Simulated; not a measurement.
Relaxed structures of C3H5B, closed shell (PBE0-D4/def2-TZVP; forces vanish, vibrations not checked; lower isomers may exist, and structures with a doubtful reference or unclear bonds are left out; Å). Computed with an electronic-structure code (basis: def2-TZVPP); correlated methods freeze the cores.

Rank them by CCSD(T) energy, lowest first, and give each one's height above the lowest. Links in brackets join atoms within 1.22 times the sum of their covalent radii (1.1 for two metals). (Judge from chemistry; the value comes from the calculation.)
A.
C₃H₅B ([CH][C][B]1([CH2])[H][H]1)
```
9
angstrom
B 0.0808 -0.0436 -0.3222
C -0.4206 0.9545 -1.2096
C 0.0757 -0.4056 1.1452
C 0.0710 -0.6937 2.3169
H -0.2299 0.9295 -2.2775
H -1.0202 1.7980 -0.8819
H 1.0977 -0.6344 -0.9879
H 0.3706 -1.1053 -1.1066
H 0.0624 -0.9416 3.3527
```
B.
C₃H₅B ([BH2][CH2][C][CH])
```
9
angstrom
B -0.3989 0.9054 -1.1506
C 0.2918 -0.3275 -0.4848
C 0.1615 -0.4882 0.9484
C 0.0424 -0.6045 2.1373
H -0.2888 1.0323 -2.3356
H -1.0202 1.7068 -0.5212
H 1.3535 -0.2936 -0.7751
H -0.0783 -1.2223 -1.0093
H -0.0629 -0.7083 3.1909
```
C.
C₃H₅B ([CH2][B][CH][CH2])
```
9
angstrom
B 0.1782 -0.4349 0.5685
C -0.2167 -0.3813 -0.8873
C -0.4894 0.7879 -1.4771
C 0.5577 -0.4521 1.8962
H -0.6943 0.8632 -2.5413
H -0.5023 1.7134 -0.9108
H 1.5129 -0.0612 2.2329
H -0.2147 -1.2826 -1.4967
H -0.0745 -0.8564 2.6806
```

Computed: C (0.000 eV), B (0.447 eV), A (1.787 eV). Heights count from the lowest.

The T1 diagnostic stays at or below 0.014. The restricted Hartree–Fock reference is unstable towards an unrestricted one at one or more of these structures.

For scale, one of the runs: CCSD(T)/def2-TZVPP, 194 basis functions, launched by `dft run in.yaml --threads 2 --pin off --events-out ev --progress --plain --max-ram 4352MiB`. Hardware: 2 CPU threads of an Intel Xeon Platinum 8259CL, shared host. Wall time 58 s; peak host memory 2.3 GiB.
